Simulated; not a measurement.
Spin states of SnCl2, started from a rough parent molecule geometry. Each multiplicity (1, 3) was relaxed separately from this start (or a copy with other small noise):

```xyz
3

Sn     0.0117    -0.0116     1.0246
Cl     1.1591     1.3841    -0.5348
Cl    -1.1708    -1.3726    -0.4898
```

Charge 0. Energies are electronic, without zero-point terms. Runs at multiplicity 5 are not shown (unconverged, doubtful or too high), so this orders the listed states alone. The multiplicity alone is fixed; the spatial state is the one that the search reached.

Q: Give the order of the spin states from r2SCAN/def2-TZVP with def2 ECPs (unrestricted).

A: Singlet < triplet. The singlet lies lowest; the triplet follows 61.4 kcal/mol above it.

| state | ΔE (kcal/mol) | <S²> | point group | bonding | Hessian |
|---|---|---|---|---|---|
| singlet | 0.0 | 0.00 | C2v | same bonds, bent, 98° | minimum |
| triplet | 61.4 | 2.01 | C2v | same bonds, bent, 118° | minimum |

- singlet: distances Sn1–Cl2 2.368 Å, Sn1–Cl3 2.368 Å; angles at Sn1 98°.
- triplet: distances Sn1–Cl2 2.349 Å, Sn1–Cl3 2.349 Å; angles at Sn1 118°.

Spin–orbit coupling is left out, which matters for heavy atoms.
